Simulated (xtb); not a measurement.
C5H5In, singlet, geometry from GFN2-xTB (such geometries of metal compounds can be far from the true shape); xtb 6.7.1 with GFN1-xTB.

Input for xtb:
```
$ xtb mol.xyz --gfn 1 --etemp 1000 --json

# file mol.xyz
11

In     0.67888364     0.06652861    -0.69612071
C     -0.46143151    -1.12339563     1.33101063
C     -1.46846475    -0.97907176     0.36270627
C     -1.74447993     0.39106146     0.22447001
C     -0.90803345     1.09352650     1.10733967
C     -0.11506591     0.15754054     1.79121939
H     -0.10797184    -2.05865723     1.74028790
H     -2.02090592    -1.78450338    -0.09907782
H     -2.54521715     0.81816594    -0.36166782
H     -0.95632523     2.15255020     1.31540836
H      0.54997521     0.37457570     2.61448844
```

Task: Predict the main parts of the log of this xtb run.

Result: 
```
   ID    Z sym.   atoms
    1   49 In     1
    2    6 C      2-6
    3    1 H      7-11

           -------------------------------------------------
          |                Calculation Setup                |
           -------------------------------------------------

           -------------------------------------------------
          |                 G F N 1 - x T B                 |
           -------------------------------------------------

          ...................................................
          :                      SETUP                      :
          :.................................................:
          :  # basis functions                  40          :
          :  # atomic orbitals                  39          :
          :  # shells                           23          :
          :  # electrons                        28          :
          :  # halogen bonds                     0          :
          :  max. iterations                   250          :
          :  Hamiltonian                  GFN1-xTB          :
          :  restarted?                      false          :
          :  GBSA solvation                  false          :
          :  PC potential                    false          :
          :  electronic temp.         1000.0000000     K    :
          :  accuracy                    1.0000000          :
          :  -> integral cutoff          0.2500000E+02      :
          :  -> integral neglect         0.1000000E-07      :
          :  -> SCF convergence          0.1000000E-05 Eh   :
          :  -> wf. convergence          0.2000000E-04 e    :
          :  Broyden damping             0.4000000          :
          :  net charge                          0          :
          :  unpaired electrons                  0          :
          ...................................................

 iter      E             dE          RMSdq      gap      omega  full diag
   1    -15.0035542 -0.150036E+02  0.952E+00    5.36       0.0  T
   2    -15.0161643 -0.126101E-01  0.579E+00    5.67       1.0  T
   3    -15.0164911 -0.326808E-03  0.227E-01    5.66       1.0  T
   4    -15.0167413 -0.250155E-03  0.600E-02    5.64       1.0  T
   5    -15.0167553 -0.140693E-04  0.564E-04    5.65      53.5  T
   6    -15.0167553 -0.202213E-08  0.432E-05    5.65     698.0  T
   7    -15.0167553 -0.142109E-13  0.154E-06    5.65   19619.6  T

   *** convergence criteria satisfied after 7 iterations ***

         :::::::::::::::::::::::::::::::::::::::::::::::::::::
         ::                     SUMMARY                     ::
         :::::::::::::::::::::::::::::::::::::::::::::::::::::
         :: total energy             -14.784863125091 Eh    ::
         :: gradient norm              0.044013762581 Eh/a0 ::
         :: HOMO-LUMO gap              5.651625996034 eV    ::
         ::.................................................::
         :: SCC energy               -15.016755339035 Eh    ::
         :: -> electrostatic           0.007888454868 Eh    ::
         :: repulsion energy           0.236003155755 Eh    ::
         :: dispersion energy         -0.004110941812 Eh    ::
         :: halogen bond corr.         0.000000000000 Eh    ::
         :: add. restraining           0.000000000000 Eh    ::
         :: total charge               0.000000000000 e     ::
         :::::::::::::::::::::::::::::::::::::::::::::::::::::

           -------------------------------------------------
          |                Property Printout                |
           -------------------------------------------------

    * Orbital Energies and Occupations

         #    Occupation            Energy/Eh            Energy/eV
      -------------------------------------------------------------
         1        2.0000           -0.6674511             -18.1623
         2        2.0000           -0.6058885             -16.4871
         3        2.0000           -0.5922078             -16.1148
[...]
         9        2.0000           -0.4583797             -12.4731
        10        2.0000           -0.4492757             -12.2254
        11        2.0000           -0.4492757             -12.2254
        12        2.0000           -0.4393731             -11.9560
        13        2.0000           -0.3681881             -10.0189
        14        2.0000           -0.3681881             -10.0189 (HOMO)
        15                         -0.1604947              -4.3673 (LUMO)
        16                         -0.1604947              -4.3673
        17                         -0.1426454              -3.8816
        18                         -0.1426454              -3.8816
        19                         -0.1296783              -3.5287
        20                         -0.1296783              -3.5287
        21                         -0.1137997              -3.0966
        22                         -0.0932769              -2.5382
        23                         -0.0932769              -2.5382
        24                         -0.0474624              -1.2915
        25                         -0.0213680              -0.5815
       ...                                ...                  ...
        39                          0.6909296              18.8012
      -------------------------------------------------------------
                  HL-Gap            0.2076934 Eh            5.6516 eV
             Fermi-level           -0.2643414 Eh           -7.1931 eV

  Mulliken/CM5 charges         n(s)   n(p)   n(d)
     1In    0.37121  0.38132   1.967  0.635  0.028
     2C    -0.08533 -0.14338   1.045  3.041  0.000
     3C    -0.08533 -0.14338   1.045  3.041  0.000
     4C    -0.08533 -0.14338   1.045  3.041  0.000
     5C    -0.08533 -0.14338   1.045  3.041  0.000
     6C    -0.08533 -0.14338   1.045  3.041  0.000
     7H     0.01109  0.06711   0.989  0.000  0.000
     8H     0.01109  0.06711   0.989  0.000  0.000
     9H     0.01109  0.06711   0.989  0.000  0.000
    10H     0.01109  0.06711   0.989  0.000  0.000
    11H     0.01109  0.06711   0.989  0.000  0.000

Wiberg/Mayer (AO) data.
largest (>0.10) Wiberg bond orders for each atom

 ---------------------------------------------------------------------------
     #   Z sym  total        # sym  WBO       # sym  WBO       # sym  WBO
 ---------------------------------------------------------------------------
     1  49 In   1.148 --     6 C    0.215     2 C    0.215     4 C    0.215
                             5 C    0.215     3 C    0.215
     2   6 C    3.984 --     3 C    1.334     6 C    1.334     7 H    0.964
                             1 In   0.215
     3   6 C    3.984 --     2 C    1.334     4 C    1.334     8 H    0.964
                             1 In   0.215
     4   6 C    3.984 --     5 C    1.334     3 C    1.334     9 H    0.964
                             1 In   0.215
     5   6 C    3.984 --     4 C    1.334     6 C    1.334    10 H    0.964
                             1 In   0.215
     6   6 C    3.984 --     5 C    1.334     2 C    1.334    11 H    0.964
                             1 In   0.215
     7   1 H    1.003 --     2 C    0.964
     8   1 H    1.003 --     3 C    0.964
     9   1 H    1.003 --     4 C    0.964
    10   1 H    1.003 --     5 C    0.964
    11   1 H    1.003 --     6 C    0.964
 ---------------------------------------------------------------------------

Topologies differ in total number of bonds
Writing topology from bond orders to xtbtopo.mol

 dipole moment from electron density (au)
     X       Y       Z
   1.2638   0.1238  -1.2959  total (Debye):    4.612

           -------------------------------------------------
          | TOTAL ENERGY              -14.784863125091 Eh   |
          | GRADIENT NORM               0.044013762581 Eh/α |
          | HOMO-LUMO GAP               5.651625996034 eV   |
           -------------------------------------------------

normal termination of xtb
```
